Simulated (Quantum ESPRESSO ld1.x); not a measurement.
U76+, 16 electrons, occupied as [Ne] 3s2 3p4. Calculated with ld1.x of Quantum ESPRESSO 7.5: scalar-relativistic Kohn-Sham, LDA (Slater exchange, Perdew-Zunger correlation), spin-polarised, spherical densities, point nucleus; open shells are filled with parallel spins first.

Normalised radial functions P(r) = r R(r), r in bohr:

r,3p up
0.0007512,0.0146
0.0008336,0.0172
0.0009324,0.0206
0.001035,0.0243
0.001157,0.0291
0.001284,0.0344
0.001425,0.0406
0.001594,0.0485
0.001768,0.0572
0.001962,0.0675
0.002195,0.0805
0.002435,0.0948
0.002702,0.1117
0.003022,0.1330
0.003353,0.1563
0.003751,0.1857
0.004162,0.2177
0.004618,0.2547
0.005165,0.3011
0.005731,0.3509
0.00636,0.4080
0.007113,0.4784
0.007893,0.5527
0.008758,0.6360
0.009796,0.7364
0.01087,0.8393
0.01216,0.9600
0.01349,1.0801
0.01497,1.2060
0.01674,1.3447
0.01858,1.4720
0.02061,1.5921
0.02306,1.7054
0.02558,1.7865
0.02862,1.8360
0.03175,1.8348
0.03523,1.7762
0.03941,1.6360
0.04373,1.4241
0.04852,1.1273
0.05427,0.7120
0.06022,0.2445
0.06682,-0.2860
0.07474,-0.8990
0.08293,-1.4707
0.09276,-2.0408
0.1029,-2.4815
0.1142,-2.7954
0.1277,-2.9575
0.1417,-2.9306
0.1573,-2.7406
0.1759,-2.3874
0.1952,-1.9703
0.2166,-1.5231
0.2422,-1.0667
0.2688,-0.7077
0.3007,-0.4141
0.3336,-0.2287
0.3702,-0.1141
0.414,-0.0476
0.4594,-0.0186

3p up: eigenvalue -10261.1 eV, 1 radial node at r = 0.0633 bohr, <r> = 0.140 bohr, 90 % of the charge inside 0.208 bohr.

Cost: the run behind this needed 0.6 s of wall time on one thread (processor not recorded).
